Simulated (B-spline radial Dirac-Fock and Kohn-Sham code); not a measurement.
## How the binding energies of Am add up

System: atomic americium in the configuration 1s2 2s2 2p6 3s2 3p6 3d10 4s2 4p6 4d10 4f14 5s2 5p6 5d10 5f7 6s2 6p6 7s1 7p1 (not the ground configuration); nuclear rms radius 5.9048 fm (A = 243).

Calculated with a radial atomic solver, using Dirac-Fock (average of configuration) total-energy differences with a finite nucleus, the Breit interaction including its frequency dependence, and self-energy and vacuum-polarisation corrections. Correlation energy is missing from these numbers. Energies are counted from the vacuum level. Subshells whose hole state is unreliable or did not converge are left out.

All terms are in eV, carry their sign (relaxation lowers the binding energy) and add up to the binding energy; ⟨r⟩ is the mean radius of the orbital in the initial state.

```csv
subshell,−ε (Koopmans),relaxation,Breit,QED,binding energy,⟨r⟩ (bohr)
K (1s),125909.3,-110.44,-537.06,-287.47,124974.3,0.013
L1 (2s),24001.4,-67.37,-67.75,-48.57,23817.7,0.054
L2 (2p1/2),23145.2,-73.41,-112.19,-4.56,22955.0,0.043
L3 (2p3/2),18645.9,-66.70,-58.35,-6.51,18514.4,0.054
M1 (3s),6209.4,-39.74,-13.57,-11.41,6144.6,0.140
M2 (3p1/2),5819.6,-41.42,-22.88,-1.42,5753.9,0.131
M3 (3p3/2),4764.0,-37.70,-11.08,-1.77,4713.4,0.150
M4 (3d3/2),4154.4,-41.54,-9.94,0.77,4103.7,0.130
M5 (3d5/2),3945.7,-40.34,-6.56,0.26,3899.0,0.135
N1 (4s),1658.9,-20.28,-3.17,-3.06,1632.4,0.304
N2 (4p1/2),1480.2,-20.47,-5.45,-0.31,1453.9,0.302
N3 (4p3/2),1197.1,-18.50,-2.25,-0.42,1175.9,0.337
N4 (4d3/2),912.9,-18.85,-1.70,0.23,892.6,0.333
N5 (4d5/2),861.1,-18.28,-0.87,0.11,842.0,0.344
N6 (4f5/2),486.4,-19.25,-0.06,0.22,467.3,0.331
N7 (4f7/2),472.7,-18.93,0.30,0.17,454.2,0.336
O1 (5s),388.6,-9.74,-0.71,-0.77,377.4,0.631
O2 (5p1/2),315.2,-9.38,-1.20,-0.05,304.6,0.654
O3 (5p3/2),246.1,-8.24,-0.41,-0.08,237.4,0.730
O4 (5d3/2),135.5,-7.29,-0.21,0.07,128.1,0.813
O5 (5d5/2),124.9,-6.93,-0.04,0.04,118.0,0.841
"O6,7 (5f)",9.99,-3.88,0.10,0.03,6.23,1.334
P2 (6p1/2),39.29,-2.64,-0.19,0.00,36.46,1.567
P3 (6p3/2),27.55,-2.04,-0.05,0.00,25.46,1.820
Q1 (7s),6.73,-0.30,-0.01,-0.01,6.41,4.190
"Q2,3 (7p)",3.07,-0.05,0.00,0.00,3.02,6.637
```

For the deepest level, K (1s), the Breit terms make up -0.430 % of the binding energy, QED -0.230 % and orbital relaxation -0.088 %.

Spin-orbit splittings: 2p 4440.7 eV, 3p 1040.5 eV, 3d 204.7 eV, 4p 278.0 eV, 4d 50.59 eV, 4f 13.09 eV, 5p 67.20 eV, 5d 10.11 eV.
